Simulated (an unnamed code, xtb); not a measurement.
Stretching the B1–H2 bond in CH7BO (SMILES B.CO) (multiplicity 1 held, fragments rigid). Energies count from the point at 1.208 Å.
Geometry at that point (charge 0, multiplicity 1):
| atom | x (Å) | y (Å) | z (Å) |
|---|---|---|---|
| B | -1.2861 | -0.2823 | -0.5995 |
| H | -1.7088 | -0.7520 | 0.4302 |
| H | -1.5722 | 0.8701 | -0.7846 |
| H | -1.3685 | -1.0016 | -1.5600 |
| C | 0.7950 | 0.5093 | 0.8131 |
| O | 0.3680 | -0.2163 | -0.3603 |
| H | 0.3460 | 0.0755 | 1.7062 |
| H | 0.4384 | 1.5256 | 0.6783 |
| H | 1.8823 | 0.4912 | 0.8649 |
| H | 0.6992 | -1.1226 | -0.3330 |

R- and RO- levels are restricted; in cc, def2 and unpolarised 6-31G sets they are followed outwards from rest. Levels need not reach the same state.

Correlated levels freeze the cores.

Run with the unnamed code; xtb for the GFN methods. Values without a source in brackets are computed. The GFN methods have no spin term and hold the electronic entropy of 300 K.

Question: One of these levels gives 149.47 kcal/mol for the energy at R = 3.866 Å. Name it.
A) GFN2-xTB
B) R-MP2/cc-pVDZ
C) R-CCSD(T)/cc-pVDZ
D) R-HF/cc-pVDZ

Answer: D, R-HF/cc-pVDZ. The others give 110.62 (GFN2-xTB), 137.84 (R-MP2/cc-pVDZ), 87.53 (R-CCSD(T)/cc-pVDZ). At this stretch a closed-shell reference fails: R-HF ends far too high and R-CCSD(T) breaks down (T1 = 0.10) as its perturbative triples overshoot, so the restricted values show the failure of these methods and are not the bond's true energy.

Doubts at one or more of the structures used: a restricted determinant that unrestricted orbitals would lower (R-HF/cc-pVDZ, R-MP2/cc-pVDZ, R-CCSD(T)/cc-pVDZ); other coupled-cluster roots lie near (R-CCSD(T)/cc-pVDZ); T1 above 0.05 (R-CCSD(T)/cc-pVDZ).
